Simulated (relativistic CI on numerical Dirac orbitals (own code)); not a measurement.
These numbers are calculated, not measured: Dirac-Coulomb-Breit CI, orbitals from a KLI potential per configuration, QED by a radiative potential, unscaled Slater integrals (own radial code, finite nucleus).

The strongest absorption lines from the ground level of an ion, among the configurations computed and to levels below about 3150 eV (vacuum wavelength in Å, gf): 6.3582 (0.00044), 6.4638 (0.00083), 9.6387 (0.62).

Which ion is it?
A. Og98+
B. Og96+
C. No80+
D. Ds88+

B. Og96+ has 22 electrons and the ground level 3s²3p⁶3d⁴ ³P0; the strongest line goes to 3s²3p⁵3d⁵ ³D°1. The pattern of lines fixes the number of electrons, and along that sequence the line energies rise steadily with the charge (about as its square where n changes within one kind of shell, about linearly where n is kept but much faster in heavy ions where fine structure, which grows about as Z⁴, sets the gap, and irregularly where shells cross), which fixes Z. Configurations outside the model, such as inner-shell arrays, can give stronger lines. At this charge energies of transitions that change n are usually good to better than 1 %, and those within a shell (Δn = 0) to a few per cent.

LS names give the leading component of a level, which can be under half, so a name can repeat, a term be missing and a line seem to break the LS rules.

Time and hardware: the calculation behind this needed 1 s of wall time on one thread (processor not recorded).
